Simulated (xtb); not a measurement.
xtb input (GFN2-xTB):

```bash
xtb mol.xyz --gfn 2 --sp --chrg 0 --uhf 1
```
mol.xyz:
```
11

C     -2.29522809    -0.84477823     0.10040688
Si    -1.01756384     0.45249528    -0.28357803
O      0.48113942    -0.18633873    -0.04064541
Si     2.08400634     0.07826748     0.17341424
H     -2.16635136    -1.71929084    -0.54011376
H     -2.22176648    -1.16920738     1.14004826
H     -3.30110218    -0.44983043    -0.06206453
H     -1.12439318     0.89382902    -1.69507464
H     -1.18654190     1.63566199     0.59604518
H      2.70206188    -1.19906147     0.62167141
H      2.29015126     1.13659960     1.20450307
```

Output:

```
           -------------------------------------------------
          |                Calculation Setup                |
           -------------------------------------------------

           -------------------------------------------------
          |                 G F N 2 - x T B                 |
           -------------------------------------------------

        Reference                      10.1021/acs.jctc.8b01176
      * Hamiltonian:
        H0-scaling (s, p, d)           1.850000    2.230000    2.230000
        zeta-weighting                 0.500000
      * Dispersion:
        s8                             2.700000
        a1                             0.520000
        a2                             5.000000
        s9                             5.000000
      * Repulsion:
        kExp                           1.500000    1.000000
        rExp                           1.000000
      * Coulomb:
        alpha                          2.000000
        third order                    shell-resolved
        anisotropic                    true
        a3                             3.000000
        a5                             4.000000
        cn-shift                       1.200000
        cn-exp                         4.000000
        max-rad                        5.000000

          ...................................................
          :                      SETUP                      :
          :.................................................:
          :  # basis functions                  35          :
          :  # atomic orbitals                  33          :
          :  # shells                           17          :
          :  # electrons                        25          :
          :  max. iterations                   250          :
          :  Hamiltonian                  GFN2-xTB          :
          :  restarted?                      false          :
          :  GBSA solvation                  false          :
          :  PC potential                    false          :
          :  electronic temp.          300.0000000     K    :
          :  accuracy                    1.0000000          :
          :  -> integral cutoff          0.2500000E+02      :
          :  -> integral neglect         0.1000000E-07      :
          :  -> SCF convergence          0.1000000E-05 Eh   :
          :  -> wf. convergence          0.1000000E-03 e    :
          :  Broyden damping             0.4000000          :
          :  net charge                          0          :
          :  unpaired electrons                  1          :
          ...................................................

 iter      E             dE          RMSdq      gap      omega  full diag
   1    -13.3052178 -0.133052E+02  0.719E+00    2.83       0.0  T
   2    -13.3832281 -0.780103E-01  0.397E+00    2.32       1.0  T
   3    -13.3835782 -0.350152E-03  0.256E+00    2.78       1.0  T
   4    -13.3886703 -0.509211E-02  0.107E+00    2.64       1.0  T
   5    -13.3887511 -0.807830E-04  0.450E-01    2.70       1.0  T
   6    -13.3892193 -0.468221E-03  0.148E-01    2.66       1.0  T
   7    -13.3892198 -0.430867E-06  0.843E-02    2.65       1.0  T
   8    -13.3892268 -0.709223E-05  0.272E-02    2.65       1.1  T
   9    -13.3892273 -0.434372E-06  0.119E-02    2.65       2.5  T
  10    -13.3892273 -0.618759E-07  0.367E-03    2.65       8.2  T
  11    -13.3892274 -0.180104E-07  0.242E-03    2.65      12.5  T
  12    -13.3892274  0.249667E-08  0.109E-03    2.65      27.7  T
  13    -13.3892274 -0.279865E-08  0.570E-04    2.65      52.9  T
  14    -13.3892274 -0.137139E-08  0.823E-05    2.65     366.5  T

   *** convergence criteria satisfied after 14 iterations ***

         #    Occupation            Energy/Eh            Energy/eV
      -------------------------------------------------------------
         1        2.0000           -0.7578925             -20.6233
       ...           ...                  ...                  ...
         7        2.0000           -0.4752752             -12.9329
         8        2.0000           -0.4627162             -12.5911
         9        2.0000           -0.4610527             -12.5459
        10        2.0000           -0.4160508             -11.3213
        11        2.0000           -0.4104701             -11.1695
        12        2.0000           -0.4001448             -10.8885
        13        1.0000           -0.2784967              -7.5783 (HOMO)
        14                         -0.1809569              -4.9241 (LUMO)
        15                         -0.1597654              -4.3474
        16                         -0.1454394              -3.9576
        17                         -0.1420369              -3.8650
        18                         -0.1316545              -3.5825
       ...                                ...                  ...
        33                          0.8295257              22.5725
      -------------------------------------------------------------
                  HL-Gap            0.0975398 Eh            2.6542 eV
             Fermi-level           -0.2845238 Eh           -7.7423 eV

 SCC (total)                   0 d,  0 h,  0 min,  0.007 sec
 SCC setup                      ...        0 min,  0.000 sec (  1.306%)
 Dispersion                     ...        0 min,  0.000 sec (  0.731%)
 classical contributions        ...        0 min,  0.000 sec (  0.275%)
 integral evaluation            ...        0 min,  0.001 sec ( 15.056%)
 iterations                     ...        0 min,  0.004 sec ( 53.705%)
 molecular gradient             ...        0 min,  0.002 sec ( 27.094%)
 printout                       ...        0 min,  0.000 sec (  1.627%)

         :::::::::::::::::::::::::::::::::::::::::::::::::::::
         ::                     SUMMARY                     ::
         :::::::::::::::::::::::::::::::::::::::::::::::::::::
         :: total energy             -13.269894409503 Eh    ::
         :: gradient norm              0.034780359548 Eh/a0 ::
         :: HOMO-LUMO gap              2.654192176354 eV    ::
         ::.................................................::
         :: SCC energy               -13.389220840782 Eh    ::
         :: -> isotropic ES            0.043644127442 Eh    ::
         :: -> anisotropic ES          0.001338205705 Eh    ::
         :: -> anisotropic XC          0.003786676093 Eh    ::
         :: -> dispersion             -0.006696530504 Eh    ::
         :: repulsion energy           0.119326431279 Eh    ::
         :: add. restraining           0.000000000000 Eh    ::
         :: total charge              -0.000000000000 e     ::
         :::::::::::::::::::::::::::::::::::::::::::::::::::::

           -------------------------------------------------
          |                Property Printout                |
           -------------------------------------------------

    * Orbital Energies and Occupations

         #    Occupation            Energy/Eh            Energy/eV
      -------------------------------------------------------------
         1        2.0000           -0.7578925             -20.6233
         2        2.0000           -0.7121318             -19.3781
         3        2.0000           -0.5883243             -16.0091
         4        2.0000           -0.5537006             -15.0670
         5        2.0000           -0.4844013             -13.1812
         6        2.0000           -0.4787684             -13.0280
         7        2.0000           -0.4752752             -12.9329
         8        2.0000           -0.4627162             -12.5911
         9        2.0000           -0.4610527             -12.5459
        10        2.0000           -0.4160508             -11.3213
        11        2.0000           -0.4104701             -11.1695
        12        2.0000           -0.4001448             -10.8885
        13        1.0000           -0.2784967              -7.5783 (HOMO)
        14                         -0.1809569              -4.9241 (LUMO)
        15                         -0.1597654              -4.3474
        16                         -0.1454394              -3.9576
        17                         -0.1420369              -3.8650
        18                         -0.1316545              -3.5825
        19                         -0.1071274              -2.9151
        20                         -0.0485187              -1.3203
        21                         -0.0393405              -1.0705
        22                          0.0425558               1.1580
        23                          0.0551969               1.5020
        24                          0.1649510               4.4885
       ...                                ...                  ...
        33                          0.8295257              22.5725
      -------------------------------------------------------------
                  HL-Gap            0.0975398 Eh            2.6542 eV
             Fermi-level           -0.2845238 Eh           -7.7423 eV

     #   Z          covCN         q      C6AA      α(0)
     1   6 C        3.652    -0.196    24.720     7.140
     2  14 Si       3.543     0.528    98.518    19.129
     3   8 O        1.539    -0.447    21.861     6.307
     4  14 Si       2.659     0.410   179.075    29.387
     5   1 H        0.924     0.032     2.562     2.503
     6   1 H        0.924     0.032     2.564     2.504
     7   1 H        0.924     0.014     2.819     2.625
     8   1 H        0.912    -0.101     5.605     3.703
     9   1 H        0.912    -0.105     5.758     3.754
    10   1 H        0.911    -0.077     4.831     3.438
    11   1 H        0.909    -0.090     5.217     3.573

 Mol. C6AA /au·bohr⁶  :       2157.623520
 Mol. C8AA /au·bohr⁸  :      84285.687161
 Mol. α(0) /au        :         84.063492

Wiberg/Mayer (AO) data.
largest (>0.10) Wiberg bond orders for each atom

 ---------------------------------------------------------------------------
     #   Z sym  total        # sym  WBO       # sym  WBO       # sym  WBO
 ---------------------------------------------------------------------------
     1   6 C    3.980 --     7 H    0.999     5 H    0.988     6 H    0.988
                             2 Si   0.903
     2  14 Si   3.833 --     3 O    1.092     1 C    0.903     9 H    0.883
                             8 H    0.882
     3   8 O    2.341 --     2 Si   1.092     4 Si   1.085
     4  14 Si   2.916 --     3 O    1.085    10 H    0.886    11 H    0.885
     5   1 H    0.999 --     1 C    0.988
     6   1 H    0.999 --     1 C    0.988
     7   1 H    0.999 --     1 C    0.999
     8   1 H    0.990 --     2 Si   0.882
     9   1 H    0.989 --     2 Si   0.883
    10   1 H    0.992 --     4 Si   0.886
    11   1 H    0.990 --     4 Si   0.885
 ---------------------------------------------------------------------------

Topologies differ in total number of bonds
Writing topology from bond orders to xtbtopo.mol

molecular dipole:
                 x           y           z       tot (Debye)
 q only:        0.361       0.283      -0.207
   full:       -0.104      -0.031       0.085       0.351
molecular quadrupole (traceless):
                xx          xy          yy          xz          yz          zz
 q only:        2.804       0.153      -1.694      -0.966      -0.406      -1.110
  q+dip:       -0.806       0.202      -0.089       0.038       0.276       0.895
   full:        1.556       0.489      -1.088       0.301       0.025      -0.468

           -------------------------------------------------
          | TOTAL ENERGY              -13.269894409503 Eh   |
          | GRADIENT NORM               0.034780359548 Eh/α |
          | HOMO-LUMO GAP               2.654192176354 eV   |
           -------------------------------------------------

Note: The following floating-point exceptions are signalling: IEEE_UNDERFLOW_FLAG IEEE_DENORMAL
normal termination of xtb
------------------------------------------------------------------------
------------------------------------------------------------------------
 total:
 SCF:
```
